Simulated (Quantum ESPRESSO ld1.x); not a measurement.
Results of a calculation; reference values are marked as such.
Question: Np+, configuration [Rn] 5f4 6d1 7s1. Code: ld1.x of Quantum ESPRESSO 7.5. Model: Dirac Kohn-Sham, Slater X-alpha with alpha = 1, spin-unpolarised, spherical densities, point nucleus; open shells fill j = l - 1/2 first. Some entries of the table are withheld. Estimate them.

orbital,occ.,eigenvalue (hartree),<1/r> (bohr^-1)
1s1/2,2,-4388.04,125.7
2s1/2,2,-826.133,31.88
2p1/2,2,(1),31.78
2p3/2,4,(2),23.14
3s1/2,2,-210.456,11.59
3p1/2,2,-197.448,11.49
3p3/2,4,-162.678,9.200
3d3/2,4,-142.010,9.110
3d5/2,6,-134.969,8.653
4s1/2,2,-54.6567,4.979
4p1/2,2,-48.7243,4.868
4p3/2,4,-39.5522,4.080
4d3/2,4,-30.0761,3.907
4d5/2,6,-28.3832,3.746
4f5/2,6,-15.8698,3.491
4f7/2,8,-15.4186,3.431
5s1/2,2,-12.5913,2.226
5p1/2,2,-10.2448,(3)
5p3/2,4,-8.01632,(4)
5d3/2,4,-4.55968,1.603
5d5/2,6,-4.22382,1.542
6s1/2,2,-2.21910,(5)
6p1/2,2,-1.52205,(6)
6p3/2,4,-1.14337,(7)
5f5/2,4,-0.57932,1.037
5f7/2,0,-0.53796,1.011
7s1/2,1,-0.39130,0.3610
6d3/2,1,-0.37586,0.4885
6d5/2,0,-0.34786,0.4650
7p1/2,0,-0.25282,0.2976
7p3/2,0,-0.20786,0.2617
7d3/2,0,-0.07719,(8)
7d5/2,0,-0.07393,(9)
6f5/2,0,-0.03938,(10)
6f7/2,0,-0.03919,(11)

Answer: 
(1) 2p1/2 eigenvalue (hartree): -797.874
(2) 2p3/2 eigenvalue (hartree): -647.904
(3) 5p1/2 <1/r> (bohr^-1): 2.115
(4) 5p3/2 <1/r> (bohr^-1): 1.820
(5) 6s1/2 <1/r> (bohr^-1): 0.9470
(6) 6p1/2 <1/r> (bohr^-1): 0.8429
(7) 6p3/2 <1/r> (bohr^-1): 0.7191
(8) 7d3/2 <1/r> (bohr^-1): 0.1611
(9) 7d5/2 <1/r> (bohr^-1): 0.1554
(10) 6f5/2 <1/r> (bohr^-1): 0.1108
(11) 6f7/2 <1/r> (bohr^-1): 0.1097

The run behind this took 1.1 s (wall time) on one thread of Intel Xeon at 2.6 GHz. The host was shared, so the time is rough.
